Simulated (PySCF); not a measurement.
Isomers of C5H6F2O. The calculation used PySCF, TDDFT wB97X-D/def2-SVPD, vertical, gas phase, core orbitals frozen in the response. Geometries: GFN2-xTB; one conformer of each isolated species. Triplets are in the Tamm–Dancoff approximation.

Problem. Rank by computed HOMO–LUMO gap, lowest first.
A. `FC(F)[C@H]1C=CCO1`
B. `FC(F)/C=C/[C@@H]1CO1`
C. `FCC1=CCO[C@H]1F`
D. `FC(F)O[C@]12C[C@H]1C2`
E. `C=C/C=C\OC(F)F`
F. `C=C=CCOC(F)F`

Solution. E (9.27 eV), B (10.77 eV), A (10.91 eV), C (11.17 eV), F (11.51 eV), D (11.77 eV).

| SMILES | gap (eV) | f (S1) | LUMO (eV) | first f ≥ 0.01 (nm) | T1 (eV) | α (au) | S1 mainly |
| --- | --- | --- | --- | --- | --- | --- | --- |
| C=C/C=C\OC(F)F | 9.27 | 0.758 | 0.71 | 217 | 3.23 | 74.7 | H→L (98%) |
| FC(F)/C=C/[C@@H]1CO1 | 10.77 | 0.211 | 1.08 | 187 | 4.31 | 64.0 | H→L (69%) |
| FC(F)[C@H]1C=CCO1 | 10.91 | 0.121 | 1.69 | 190 | 4.49 | 61.2 | H→L (91%) |
| FCC1=CCO[C@H]1F | 11.17 | 0.302 | 1.40 | 175 | 4.50 | 61.8 | H→L (87%) |
| C=C=CCOC(F)F | 11.51 | 0.000 | 1.43 | 168 | 4.76 | 68.9 | H-1→L (61%) |
| FC(F)O[C@]12C[C@H]1C2 | 11.77 | 0.034 | 2.30 | 162 | 6.96 | 61.1 | H→L (88%) |

H and L stand for HOMO and LUMO.

- `C=C/C=C\OC(F)F`: Löwdin shares by element: HOMO carbon 79% or more (atoms not listed hold the other 21%); LUMO carbon 80% or more (atoms not listed hold the other 20%).
- `FC(F)/C=C/[C@@H]1CO1`: Löwdin shares by element: HOMO carbon 63% or more, oxygen 12% (atoms not listed hold the other 25%); LUMO carbon 73% or more (atoms not listed hold the other 27%).
- `FC(F)[C@H]1C=CCO1`: Löwdin shares by element: HOMO carbon 44% or more, oxygen 20% (atoms not listed hold the other 36%); LUMO carbon 68% or more, hydrogen 5% or more (atoms not listed hold the other 26%).
- `FCC1=CCO[C@H]1F`: Löwdin shares by element: HOMO carbon 75% or more (atoms not listed hold the other 25%); LUMO carbon 66% or more, hydrogen 6% or more (atoms not listed hold the other 28%).
- `C=C=CCOC(F)F`: Löwdin shares by element: HOMO carbon 77% or more, oxygen 7% (atoms not listed hold the other 17%); LUMO carbon 75% or more (atoms not listed hold the other 25%).
- `FC(F)O[C@]12C[C@H]1C2`: Löwdin shares by element: HOMO carbon 73% or more (atoms not listed hold the other 27%); LUMO carbon 43% or more, hydrogen 11% or more (atoms not listed hold the other 46%).

Run times: 6 timed runs behind this (TDDFT wB97X-D/def2-SVPD; inputs of 14 atoms) needed 27 to 62 s of wall time each (median 43 s), on one thread (processor not recorded).
